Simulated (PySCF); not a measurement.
Isomers of C7H9NOS.

All values: PBE0/pcSseg-1 (PySCF) at GFN2-xTB geometries, gas phase, one conformer each.

(1) Rank by the lowest IAO charge on any atom, highest value first.
A. `[CH3:1][c:2]1[cH:3][cH:4][n+:5]([O-:6])[cH:7][c:8]1[CH2:9][SH:10]` with C7–C8–C9–S10 -101°, C8–C9–S10–H 60°
B. `[CH:1]#[C:2][CH2:3][S:4][C@H:5]([C:6]#[N:7])[O:8][CH2:9][CH3:10]` with C2–C3–S4–C5 -60°, C3–S4–C5–C6 -69°, S4–C5–O8–C9 -70°, C5–O8–C9–C10 -176°
C. `[CH:1]#[C:2][C@@H:3]1[CH2:4][NH:5][C:6](=[O:7])[C@H:8]1[S:9][CH3:10]` with C6–C8–S9–C10 -72°, C2–C3–C4–N5 -92°, C3–C4–N5–C6 -17°, C4–N5–C6–O7 -178°, N5–C6–C8–S9 -100°
D. `[CH2:1]=[C:2]1[C@@H:3]([C:4]#[N:5])[C@@H:6]([CH3:7])[CH2:8][S@:9]1=[O:10]` with C1–C2–C3–C4 22°, C2–C3–C6–C7 -72°, C3–C6–C8–S9 -43°, C6–C8–S9–O10 -86°
E. `[CH2:1]=[CH:2][CH2:3][c:4]1[n:5][cH:6][c:7]([CH2:8][OH:9])[s:10]1` with C1–C2–C3–C4 109°, C2–C3–C4–N5 103°, C6–C7–C8–O9 -92°, C7–C8–O9–H -59°
F. `[CH3:1][N:2]([CH3:3])[C:4](=[S:5])[c:6]1[cH:7][cH:8][cH:9][o:10]1` with C1–N2–C4–S5 171°, N2–C4–C6–C7 168°

(2) Rank by HOMO energy, highest first.
A. `[CH:1]#[C:2][C@@H:3]1[CH2:4][NH:5][C:6](=[O:7])[C@@H:8]1[S:9][CH3:10]` with C6–C8–S9–C10 73°, C2–C3–C4–N5 -154°, C3–C4–N5–C6 20°, C4–N5–C6–O7 177°, N5–C6–C8–S9 98°
B. `[CH2:1]=[C:2]1[C@@H:3]([C:4]#[N:5])[C@@H:6]([CH3:7])[CH2:8][S@:9]1=[O:10]` with C1–C2–C3–C4 22°, C2–C3–C6–C7 -72°, C3–C6–C8–S9 -43°, C6–C8–S9–O10 -86°
C. `[CH2:1]=[N:2][CH2:3][c:4]1[cH:5][c:6]([S:7][CH3:8])[cH:9][o:10]1` with C1–N2–C3–C4 -3°, N2–C3–C4–C5 -80°, C5–C6–S7–C8 -5°
D. `[CH3:1][N:2]([CH3:3])[C:4](=[S:5])[c:6]1[cH:7][cH:8][cH:9][o:10]1` with C1–N2–C4–S5 171°, N2–C4–C6–C7 168°
E. `[CH3:1][C:2]1([CH3:3])[CH2:4][CH:5]=[C:6]([C:7]#[N:8])[S@@:9]1=[O:10]` with C1–C2–C4–C5 -148°, C2–C4–C5–C6 19°, C5–C6–S9–O10 88°, C1–C2–S9–C6 148°
F. `[NH2:1][C:2](=[O:3])[C:4]1=[CH:5][S:6][CH2:7][CH2:8][CH:9]=[CH:10]1` with H–N1–C2–O3 168° and 4°, N1–C2–C4–C5 158°, C4–C5–S6–C7 1°, C5–S6–C7–C8 46°, S6–C7–C8–C9 -89°, C7–C8–C9–C10 64°

(3) Rank by LUMO energy, lowest first.
A. `[CH3:1][c:2]1[cH:3][cH:4][n+:5]([O-:6])[cH:7][c:8]1[CH2:9][SH:10]` with C7–C8–C9–S10 -101°, C8–C9–S10–H 60°
B. `[CH:1]#[C:2][C@@H:3]1[CH2:4][NH:5][C:6](=[O:7])[C@@H:8]1[S:9][CH3:10]` with C6–C8–S9–C10 73°, C2–C3–C4–N5 -154°, C3–C4–N5–C6 20°, C4–N5–C6–O7 177°, N5–C6–C8–S9 98°
C. `[CH3:1][S@:2](=[O:3])[c:4]1[cH:5][cH:6][cH:7][cH:8][c:9]1[NH2:10]` with C1–S2–C4–C5 -99°
D. `[NH2:1][C:2](=[O:3])[C:4]1=[CH:5][S:6][CH2:7][CH2:8][CH:9]=[CH:10]1` with H–N1–C2–O3 168° and 4°, N1–C2–C4–C5 158°, C4–C5–S6–C7 1°, C5–S6–C7–C8 46°, S6–C7–C8–C9 -89°, C7–C8–C9–C10 64°
E. `[CH2:1]=[CH:2][CH2:3][c:4]1[n:5][cH:6][c:7]([CH2:8][OH:9])[s:10]1` with C1–C2–C3–C4 109°, C2–C3–C4–N5 103°, C6–C7–C8–O9 -92°, C7–C8–O9–H -59°
F. `[CH2:1]=[N:2][CH2:3][c:4]1[cH:5][c:6]([S:7][CH3:8])[cH:9][o:10]1` with C1–N2–C3–C4 -3°, N2–C3–C4–C5 -80°, C5–C6–S7–C8 -5°

## Answers

(1) F (-0.315 e), B (-0.423 e), C (-0.507 e), A (-0.527 e), E (-0.542 e), D (-0.891 e).

(2) D (-5.79 eV), C (-5.94 eV), F (-6.18 eV), A (-6.38 eV), B (-6.98 eV), E (-7.16 eV).

(3) D (-1.30 eV), A (-1.16 eV), E (-1.02 eV), C (-0.62 eV), F (-0.18 eV), B (0.09 eV).

All values together:

```csv
SMILES,μ (D),HOMO (eV),LUMO (eV),lowest IAO charge (e),highest IAO charge (e),lowest Hirshfeld charge (e),highest Hirshfeld charge (e)
C#CCS[C@H](C#N)OCC,4.39,-7.23,-0.66,-0.423 (C),+0.206 (H),-0.204 (N),+0.097 (H)
C=C1[C@@H](C#N)[C@@H](C)C[S@]1=O,3.78,-6.98,-1.12,-0.891 (O),+1.082 (S),-0.351 (O),+0.334 (S)
C#C[C@@H]1CNC(=O)[C@H]1SC,2.52,-6.47,-0.02,-0.507 (C),+0.426 (C),-0.290 (O),+0.157 (C)
CC1(C)CC=C(C#N)[S@@]1=O,6.58,-7.16,-2.00,-0.879 (O),+1.076 (S),-0.341 (O),+0.347 (S)
C[S@](=O)c1ccccc1N,2.44,-6.13,-0.62,-0.897 (O),+1.102 (S),-0.342 (O),+0.348 (S)
C=CCc1ncc(CO)s1,1.97,-7.02,-1.02,-0.542 (O),+0.347 (H),-0.236 (O),+0.157 (H)
C#C[C@@H]1CNC(=O)[C@@H]1SC,2.54,-6.38,0.09,-0.508 (C),+0.423 (C),-0.289 (O),+0.157 (C)
NC(=O)C1=CSCCC=C1,4.86,-6.18,-1.30,-0.513 (N/O),+0.435 (C),-0.298 (O),+0.163 (C)
Cc1cc[n+]([O-])cc1CS,3.53,-6.17,-1.16,-0.527 (O),+0.296 (N),-0.305 (O),+0.118 (N)
C#C[C@@]1(S)CCNC(=O)C1,3.26,-6.97,-0.41,-0.507 (O),+0.433 (C),-0.308 (O),+0.168 (C)
C=NCc1cc(SC)co1,1.79,-5.94,-0.18,-0.503 (C),+0.175 (H),-0.147 (N),+0.062 (H)
CN(C)C(=S)c1ccco1,4.47,-5.79,-1.54,-0.315 (C),+0.190 (H),-0.232 (S),+0.067 (H)
```

Conformers: `[CH:1]#[C:2][CH2:3][S:4][C@H:5]([C:6]#[N:7])[O:8][CH2:9][CH3:10]` with C2–C3–S4–C5 -60°, C3–S4–C5–C6 -69°, S4–C5–O8–C9 -70°, C5–O8–C9–C10 -176°; `[CH2:1]=[C:2]1[C@@H:3]([C:4]#[N:5])[C@@H:6]([CH3:7])[CH2:8][S@:9]1=[O:10]` with C1–C2–C3–C4 22°, C2–C3–C6–C7 -72°, C3–C6–C8–S9 -43°, C6–C8–S9–O10 -86°; `[CH:1]#[C:2][C@@H:3]1[CH2:4][NH:5][C:6](=[O:7])[C@H:8]1[S:9][CH3:10]` with C6–C8–S9–C10 -72°, C2–C3–C4–N5 -92°, C3–C4–N5–C6 -17°, C4–N5–C6–O7 -178°, N5–C6–C8–S9 -100°; `[CH3:1][C:2]1([CH3:3])[CH2:4][CH:5]=[C:6]([C:7]#[N:8])[S@@:9]1=[O:10]` with C1–C2–C4–C5 -148°, C2–C4–C5–C6 19°, C5–C6–S9–O10 88°, C1–C2–S9–C6 148°; `[CH3:1][S@:2](=[O:3])[c:4]1[cH:5][cH:6][cH:7][cH:8][c:9]1[NH2:10]` with C1–S2–C4–C5 -99°; `[CH2:1]=[CH:2][CH2:3][c:4]1[n:5][cH:6][c:7]([CH2:8][OH:9])[s:10]1` with C1–C2–C3–C4 109°, C2–C3–C4–N5 103°, C6–C7–C8–O9 -92°, C7–C8–O9–H -59°; `[CH:1]#[C:2][C@@H:3]1[CH2:4][NH:5][C:6](=[O:7])[C@@H:8]1[S:9][CH3:10]` with C6–C8–S9–C10 73°, C2–C3–C4–N5 -154°, C3–C4–N5–C6 20°, C4–N5–C6–O7 177°, N5–C6–C8–S9 98°; `[NH2:1][C:2](=[O:3])[C:4]1=[CH:5][S:6][CH2:7][CH2:8][CH:9]=[CH:10]1` with H–N1–C2–O3 168° and 4°, N1–C2–C4–C5 158°, C4–C5–S6–C7 1°, C5–S6–C7–C8 46°, S6–C7–C8–C9 -89°, C7–C8–C9–C10 64°; `[CH3:1][c:2]1[cH:3][cH:4][n+:5]([O-:6])[cH:7][c:8]1[CH2:9][SH:10]` with C7–C8–C9–S10 -101°, C8–C9–S10–H 60°; `[CH:1]#[C:2][C@@:3]1([SH:4])[CH2:5][CH2:6][NH:7][C:8](=[O:9])[CH2:10]1` with C2–C3–S4–H -58°, C2–C3–C5–C6 60°, C3–C5–C6–N7 50°, C5–C6–N7–C8 -26°, C6–N7–C8–O9 -171°; `[CH2:1]=[N:2][CH2:3][c:4]1[cH:5][c:6]([S:7][CH3:8])[cH:9][o:10]1` with C1–N2–C3–C4 -3°, N2–C3–C4–C5 -80°, C5–C6–S7–C8 -5°; `[CH3:1][N:2]([CH3:3])[C:4](=[S:5])[c:6]1[cH:7][cH:8][cH:9][o:10]1` with C1–N2–C4–S5 171°, N2–C4–C6–C7 168°.

Cost: 12 timed runs behind this (PBE0/pcSseg-1 NMR shielding; inputs of 19 atoms) took 42 to 79 s of wall time each (median 47 s), on one thread of various Arm Neoverse processors (where recorded). Some hosts were shared, so the times are rough.
